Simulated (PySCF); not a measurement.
A geometry optimisation, step by step.

3-methylindole, C9H9N.
Atom-mapped SMILES: `[CH3:1][c:2]1[cH:3][nH:4][c:5]2[cH:6][cH:7][cH:8][cH:9][c:10]12` (hydrogens: H11, H12, H13 on C1; H14 on C3; H15 on N4; H16 on C6; H17 on C7; H18 on C8; H19 on C9)

Method: PBE0-D3(BJ)/def2-SVP geometry optimisation, gas phase (PySCF 2.14.0); density fitting, grid level 1; the optimiser is geomeTRIC in internal coordinates, started from a GFN2-xTB structure with every atom displaced at random (about 0.01 Å). The frame can shift and turn from step to step; on so coarse a grid that alone can change the energy by a few meV, and forces under 0.02 eV/Å are noise.

Step 0: E = -10949.6585 eV, largest atomic force 3.033 eV/Å
```
atom  x, y, z in Å  |  force x, y, z in eV/Å
C1      2.610   -0.844   -0.387   -1.917   1.387   0.097
C2      1.433    0.112   -0.250    0.808  -1.000   0.020
C3      1.444    1.474   -0.331    2.089  -0.247  -0.209
N4      0.239    1.991   -0.140   -2.999  -0.253   0.374
C5     -0.667    0.951    0.051    0.448   0.781   0.144
C6     -2.038    0.968    0.289    0.250   0.266  -0.048
C7     -2.649   -0.256    0.457   -0.547   0.383   0.010
C8     -1.925   -1.446    0.392   -1.490  -0.668   0.426
C9     -0.584   -1.458    0.191    1.088  -0.690  -0.328
C10     0.075   -0.250    0.009    0.347   0.465  -0.226
H11     2.418   -1.504   -1.217    0.086  -0.649  -0.607
H12     2.717   -1.416    0.518    0.284  -0.536   0.652
H13     3.479   -0.252   -0.578    1.112   0.302  -0.170
H14     2.282    2.133   -0.489    0.470   0.196  -0.127
H15    -0.040    2.954   -0.145    0.171   0.350  -0.068
H16    -2.588    1.905    0.346   -0.169   0.123  -0.007
H17    -3.721   -0.276    0.635   -0.198  -0.117   0.053
H18    -2.479   -2.378    0.538    0.116  -0.059  -0.049
H19    -0.037   -2.401    0.131    0.050  -0.034   0.065
```

Step 1: E = -10949.8734 eV, largest atomic force 0.606 eV/Å
```
atom  x, y, z in Å  |  force x, y, z in eV/Å
C1      3.402   -0.865   -0.462    0.043   0.021   0.022
C2      2.249    0.065   -0.300   -0.042   0.089   0.004
C3      2.274    1.434   -0.383   -0.481   0.079   0.067
N4      0.999    1.946   -0.188    0.575  -0.189  -0.033
C5      0.129    0.912    0.034    0.018   0.063  -0.099
C6     -1.248    0.917    0.267   -0.085   0.022   0.036
C7     -1.878   -0.309    0.437    0.011   0.005   0.017
C8     -1.155   -1.514    0.381    0.214   0.013  -0.040
C9      0.217   -1.515    0.151   -0.159   0.024   0.002
C10     0.880   -0.292   -0.033    0.000  -0.058   0.030
H11     3.235   -1.566   -1.299    0.044   0.023   0.079
H12     3.564   -1.468    0.451    0.015   0.037  -0.123
H13     4.326   -0.300   -0.670   -0.061  -0.132   0.030
H14     3.115    2.097   -0.571    0.038   0.043  -0.018
H15     0.772    2.927   -0.202   -0.109   0.050   0.020
H16    -1.814    1.851    0.315    0.017  -0.005  -0.011
H17    -2.954   -0.340    0.621   -0.017   0.016  -0.001
H18    -1.677   -2.461    0.515   -0.058  -0.063   0.028
H19     0.768   -2.456    0.109    0.037  -0.040  -0.009
```

Step 2: E = -10949.8791 eV, largest atomic force 0.225 eV/Å
```
atom  x, y, z in Å  |  force x, y, z in eV/Å
C1      3.397   -0.868   -0.458   -0.021   0.064  -0.006
C2      2.248    0.071   -0.304   -0.016  -0.037  -0.016
C3      2.267    1.441   -0.387   -0.077   0.090   0.047
N4      1.001    1.951   -0.187    0.206  -0.081  -0.042
C5      0.129    0.916    0.027   -0.046  -0.004  -0.013
C6     -1.249    0.920    0.264    0.016  -0.044   0.027
C7     -1.871   -0.309    0.441   -0.071   0.014   0.014
C8     -1.148   -1.516    0.381    0.068   0.010  -0.017
C9      0.220   -1.515    0.142   -0.033  -0.013   0.016
C10     0.880   -0.289   -0.040    0.010   0.018  -0.003
H11     3.232   -1.573   -1.290    0.001  -0.005   0.002
H12     3.552   -1.472    0.451   -0.004   0.000  -0.003
H13     4.331   -0.324   -0.662    0.003  -0.014   0.004
H14     3.108    2.108   -0.575    0.008  -0.005  -0.001
H15     0.764    2.931   -0.192   -0.036  -0.012  -0.001
H16    -1.816    1.852    0.313   -0.001  -0.004  -0.005
H17    -2.946   -0.340    0.630   -0.006   0.002  -0.001
H18    -1.672   -2.464    0.523   -0.009   0.015   0.003
H19     0.775   -2.455    0.096    0.007   0.008  -0.004
```

Step 3: E = -10949.8777 eV, largest atomic force 0.263 eV/Å
```
atom  x, y, z in Å  |  force x, y, z in eV/Å
C1      3.396   -0.864   -0.460   -0.029  -0.004  -0.001
C2      2.248    0.073   -0.306    0.083  -0.091  -0.008
C3      2.273    1.444   -0.385   -0.072  -0.074   0.012
N4      1.007    1.945   -0.191   -0.131   0.228   0.020
C5      0.128    0.916    0.022    0.052  -0.112  -0.003
C6     -1.249    0.915    0.265   -0.037   0.110   0.007
C7     -1.878   -0.310    0.446    0.151   0.023  -0.033
C8     -1.147   -1.512    0.382   -0.089  -0.120   0.023
C9      0.219   -1.514    0.139    0.001   0.016   0.012
C10     0.879   -0.289   -0.044    0.066   0.018  -0.030
H11     3.234   -1.569   -1.291   -0.010  -0.016  -0.025
H12     3.547   -1.471    0.447    0.000  -0.023   0.039
H13     4.333   -0.328   -0.659    0.021   0.036  -0.007
H14     3.114    2.111   -0.570   -0.022  -0.022   0.003
H15     0.763    2.924   -0.196    0.006  -0.009  -0.003
H16    -1.815    1.848    0.313   -0.009   0.019   0.001
H17    -2.954   -0.340    0.638    0.024  -0.002  -0.003
H18    -1.671   -2.460    0.528    0.013   0.009  -0.006
H19     0.775   -2.455    0.092   -0.019   0.015   0.002
```

Step 4: E = -10949.8799 eV, largest atomic force 0.029 eV/Å
```
atom  x, y, z in Å  |  force x, y, z in eV/Å
C1      3.397   -0.866   -0.460    0.000  -0.004   0.001
C2      2.248    0.071   -0.306    0.009  -0.015   0.002
C3      2.268    1.442   -0.384    0.011   0.013  -0.011
N4      1.003    1.948   -0.191   -0.017   0.014   0.015
C5      0.130    0.915    0.022   -0.019  -0.016   0.002
C6     -1.248    0.918    0.265    0.001   0.006   0.004
C7     -1.873   -0.309    0.445    0.017   0.007  -0.008
C8     -1.147   -1.514    0.382   -0.019  -0.017   0.005
C9      0.219   -1.516    0.139    0.000  -0.001   0.010
C10     0.880   -0.291   -0.044    0.008   0.021  -0.017
H11     3.235   -1.570   -1.292   -0.003  -0.004  -0.008
H12     3.548   -1.472    0.448    0.000  -0.008   0.013
H13     4.333   -0.326   -0.659    0.005   0.014  -0.002
H14     3.110    2.108   -0.569    0.001  -0.008  -0.002
H15     0.759    2.927   -0.196    0.004  -0.005  -0.002
H16    -1.814    1.852    0.313   -0.001   0.001   0.000
H17    -2.948   -0.339    0.637    0.004  -0.003   0.001
H18    -1.672   -2.461    0.529    0.004   0.004  -0.003
H19     0.775   -2.456    0.092   -0.003   0.002   0.000
```

Step 5: E = -10949.8799 eV, largest atomic force 0.031 eV/Å
```
atom  x, y, z in Å  |  force x, y, z in eV/Å
C1      3.397   -0.866   -0.460   -0.001  -0.002  -0.002
C2      2.248    0.071   -0.307    0.001  -0.005  -0.009
C3      2.269    1.441   -0.387   -0.024  -0.006   0.017
N4      1.004    1.948   -0.190    0.005   0.019  -0.004
C5      0.129    0.915    0.023    0.021  -0.003  -0.005
C6     -1.248    0.919    0.267    0.006  -0.006   0.002
C7     -1.872   -0.309    0.445   -0.025   0.001   0.005
C8     -1.148   -1.515    0.382    0.018   0.025  -0.004
C9      0.218   -1.515    0.140    0.007  -0.017   0.001
C10     0.879   -0.290   -0.045   -0.004  -0.007   0.004
H11     3.236   -1.571   -1.292    0.002   0.000   0.001
H12     3.549   -1.471    0.449   -0.001   0.002  -0.002
H13     4.333   -0.324   -0.659   -0.002  -0.001   0.001
H14     3.110    2.107   -0.574    0.000  -0.001   0.000
H15     0.761    2.927   -0.195   -0.003   0.002  -0.004
H16    -1.814    1.852    0.317    0.000  -0.002   0.000
H17    -2.947   -0.339    0.638   -0.003   0.001   0.001
H18    -1.673   -2.462    0.527    0.000   0.002   0.000
H19     0.774   -2.455    0.093    0.003  -0.002  -0.001
```

Step 6: E = -10949.8800 eV, largest atomic force 0.023 eV/Å
```
atom  x, y, z in Å  |  force x, y, z in eV/Å
C1      3.397   -0.866   -0.461    0.000   0.002  -0.001
C2      2.248    0.070   -0.308   -0.010   0.005  -0.004
C3      2.268    1.441   -0.387    0.001   0.008   0.007
N4      1.003    1.948   -0.190    0.017  -0.016  -0.002
C5      0.129    0.914    0.023   -0.002   0.003  -0.002
C6     -1.248    0.919    0.268   -0.002   0.000   0.001
C7     -1.873   -0.308    0.446    0.007   0.000   0.000
C8     -1.147   -1.514    0.383   -0.001  -0.011   0.002
C9      0.219   -1.516    0.140   -0.007   0.011  -0.001
C10     0.880   -0.291   -0.045    0.001  -0.004   0.005
H11     3.237   -1.571   -1.293    0.001   0.002   0.002
H12     3.549   -1.472    0.448   -0.001   0.003  -0.005
H13     4.333   -0.323   -0.659   -0.002  -0.004   0.001
H14     3.110    2.106   -0.574    0.002   0.002   0.000
H15     0.760    2.927   -0.195   -0.002   0.001  -0.003
H16    -1.813    1.853    0.317    0.001   0.001   0.000
H17    -2.948   -0.338    0.639    0.001   0.000   0.000
H18    -1.673   -2.460    0.528   -0.002  -0.003   0.001
H19     0.774   -2.456    0.093   -0.001   0.001   0.000
```

Task: Summarise the path.

Result: The energy falls by 5.11 kcal/mol from step 0 to step 6; nine tenths of that is first reached at step 1. It rises by more than 0.2 meV at step 3. The largest force goes from 3.033 to 0.023 eV/Å. Among the bonds C3–N4 changes most, from 1.325 to 1.377 Å; the atoms move by 0.031 Å rms after alignment.

The cost below is that of the whole optimisation. Hardware: one thread, Intel Xeon Platinum 8375C at 2.90 GHz (x86_64), shared host with 128 logical CPUs at a one-minute load of 109. Cost: 1.9 min wall, 0.87 GiB resident at most.
